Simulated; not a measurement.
The silicon ion Si+, 13 electrons, occupied as [Ne] 3s2 3p1.

All-electron calculation, scalar-relativistic Kohn-Sham, BLYP, spin-unpolarised, spherical densities, point nucleus. Program: a radial shooting solver on a logarithmic mesh with Libxc functionals.

Energy parts (eV):
total: -7883.701
kinetic: 7904.137
electron-nucleus: -18700.293
Hartree: 3472.706
exchange-correlation: -560.251

Orbitals (lengths in bohr, moments of r in powers of bohr):
orbital,occ.,eigenvalue (eV),<r^4>
1s,2,-1796.891,0.0007204
2s,2,-148.7958,0.2770
2p,6,-105.0747,0.2977
3s,2,-18.9070,39.17
3p,1,-11.5173,89.78

The highest occupied level is 3p at -11.517 eV. Summed over all electrons, <r^2> = 19.89 bohr^2, which gives a Langevin (diamagnetic) susceptibility term of -15.8 x 10^-6 cm^3/mol. The density falls to 0.001 e/bohr^3 at r = 3.94 bohr.

Time and hardware: the run behind this took 0.05 s of wall time on one thread (processor not recorded).
